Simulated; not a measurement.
Input (B2PLYP/def2-TZVPD):

Input:
```yaml
crystal:
  periodic: [false, false, false]
  atoms:
    - {symbol: Tl, position_ang: [0.00000000, 0.00000000, 0.00000000]}
basis:
  gaussian:
    orbitals: def2-TZVPD
hamiltonian:
  xc: {name: B2PLYP}
magnetization: {spin_polarized: true, initial_magnetization: 1}
correlation: {electrons: outside_noble_gas}
scf: {lower_state_search: full}
```

Output:

```
Functional definition: B2PLYP
integrals: 0.01 GiB planned
338 factors; integrals over basis functions are off by at most 1.7e-4 eV
mean field: 0.14 GiB planned
mean field evaluation 1: about -4684.8219 eV, gradient 2.1e0 eV
mean field evaluation 2: about -4684.8220 eV, gradient 2.1e0 eV
mean field evaluation 4: about -4684.8780 eV, gradient 3.1e-1 eV
mean field evaluation 8: about -4684.8785 eV, gradient 6.5e-3 eV
mean field evaluation 16: about -4684.8785 eV, gradient 1.5e-6 eV
mean field evaluation 32: about -4684.8785 eV, gradient 9.0e-6 eV
mean field -4684.87848135 eV, -172.1661086648 hartree, gradient 7.5e-7 eV, S^2 0.753232; 2 other end points of the search recorded, 0 dependent functions left out
9 core orbitals not correlated
reference -4684.87858585 eV, -172.1661125051 hartree; 2, 1 occupied and 45, 46 virtual orbitals, 338 factors
second order -0.90414024 eV of doubles, -0.00000000 eV of singles
Total energy: -4685.12270371 eV, -172.1750836712 hartree
```
